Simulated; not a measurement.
Excited configurations of the hassium ion Hs+: one electron is placed in a higher orbital outside [Rn] 5f14 6d5 7s1. The ground configuration is [Rn] 5f14 6d5 7s2. Method: Dirac Kohn-Sham, PBEsol, spin-unpolarised, spherical densities, point nucleus; open shells are shared between the two j in proportion to 2j + 1; computed with a radial shooting solver on a logarithmic mesh with Libxc functionals. Excitation = E - E(ground); binding = E(ion) - E, where the ion is the core of charge +2; n* = 2/sqrt(2 binding) in atomic units, and the quantum defect is n - n*. Eigenvalue and <r> are those of j = l + 1/2.

outer orbital  excitation (eV)  binding (eV)     n*  quantum defect  eigenvalue (eV)  <r> (bohr)
6f                      16.246         3.619  3.878           2.122           -2.486       8.136
7p                       8.449        11.416  2.183           4.817           -7.493       3.858
7d                      14.500         5.365  3.185           3.815           -3.858       6.484
7f                      17.362         2.503  4.663           2.337           -1.839       13.74

The Delta-SCF ionisation energy is 19.865 eV (NIST Atomic Spectra Database: 18.2 eV, semi-empirical). Self-interaction in the functional shifts the binding energies and quantum defects, so they are the method's values and not measured ones. Spin polarisation and multiplet splitting are left out, so open shells lie too high by an amount that depends on their filling. Sharing an open shell by 2j + 1 raises it above the true ground level by a part of the spin-orbit splitting, which enters the differences from NIST.

Beside tabulated values, note that spin-unpolarised runs miss the spin-polarisation part of the exchange energy of open shells.

Cost: 6 timed runs behind this took 0.23 to 0.28 s of wall time each (median 0.24 s), on one thread (processor not recorded).
